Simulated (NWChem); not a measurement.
```tsv
	SMILES	formula	geometry optimised at
A	C[NH][Al]([F])[F]	CH4AlF2N	PBE-D3(BJ)/def2-SVP
B	[Cl][Ge][O]C	CH3ClGeO, singlet	PBE0/def2-SVP
C	[O]=[Ge]	GeO, singlet	PBE0/def2-SVP
D	F[Si@H]1C(OC1)=O	C2H3FO2Si	PBE-D3(BJ)/def2-SVP
```

Rank by dipole moment, lowest first, as NWChem gives it at PBE0/aug-pcseg-1. Flexible species stand in one conformer each, which need not be the lowest.

B (1.31 D), A (2.64 D), C (3.40 D), D (3.88 D)
